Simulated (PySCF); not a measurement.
C₄H₁₁BrSi (SMILES CC[SiH](Br)CC), singlet, at a GFN2-xTB geometry; CASSCF(10,9)/STO-3G (PySCF).

Starting point, a job that works:

The PySCF input:
```python
from pyscf import gto, scf, mcscf
import numpy

mol = gto.Mole()
mol.atom = '''
    Si    0.00127708    0.80699004    0.16572098
    Br   -0.06966325   -1.42268922    0.28855105
    C    -1.44606285    1.35968608   -0.92965748
    C    -2.80030508    0.93183898   -0.37558141
    C     1.68678977    1.28004456   -0.56597989
    C     2.85501675    0.78807274    0.28091734
    H    -0.14867933    1.24381147    1.55315995
    H    -1.42729803    2.44591259   -1.03281099
    H    -1.32921042    0.95097548   -1.93628069
    H    -2.96487118    1.35704134    0.61256206
    H    -2.85953019   -0.15163924   -0.29302448
    H    -3.60630793    1.26494690   -1.02679050
    H     1.74662100    2.36522710   -0.66436620
    H     1.78315463    0.87185478   -1.57498140
    H     2.83937207   -0.29651336    0.36853331
    H     2.81009420    1.21023359    1.28294964
    H     3.80435814    1.07655734   -0.16652240
'''
mol.basis = 'sto-3g'
mol.verbose = 3
mol.build()

mf = scf.RHF(mol)
mf.kernel()
mc = mcscf.CASSCF(mf, 9, 10)
mc.fix_spin_(ss=0.0)
mc.kernel()
occ = numpy.linalg.eigvalsh(mc.fcisolver.make_rdm1(mc.ci, mc.ncas, mc.nelecas))[::-1]
ss = mc.fcisolver.spin_square(mc.ci, mc.ncas, mc.nelecas)[0]
print('natural occupations', occ.round(4), ' <S^2>', round(ss, 4))
```

It converges to -2986.45919 Eh.

Edit:
```diff
 mf.kernel()
-mc = mcscf.CASSCF(mf, 9, 10)
+mc = mcscf.CASSCF(mf, 59, 10)
 mc.fix_spin_(ss=0.0)
```

Problem. Predict the outcome of the edited job.

Solution. The active space reaches past the basis. The run stops with an error: `AssertionError`.

Edit:
```diff
 mc.fix_spin_(ss=0.0)
+mc.max_cycle_macro = 1
 mc.kernel()
```

Problem. What does the program do after this edit?

Solution. max_cycle_macro is too small. The run doesn't converge: `natural occupations [1.9987 1.9986 1.9837 1.9808 1.9792 0.0208 0.0154 0.0148 0.008 ]  <S^2> 0.0`.

Edit:
```diff
 mf.kernel()
-mc = mcscf.CASSCF(mf, 9, 10)
+mc = mcscf.CASSCF(mf, 10, 9)
 mc.fix_spin_(ss=0.0)
```

Problem. What happens when this is run?

Solution. The numbers of orbitals and electrons are swapped; PySCF takes orbitals first. The run stops with an error: `AssertionError`.
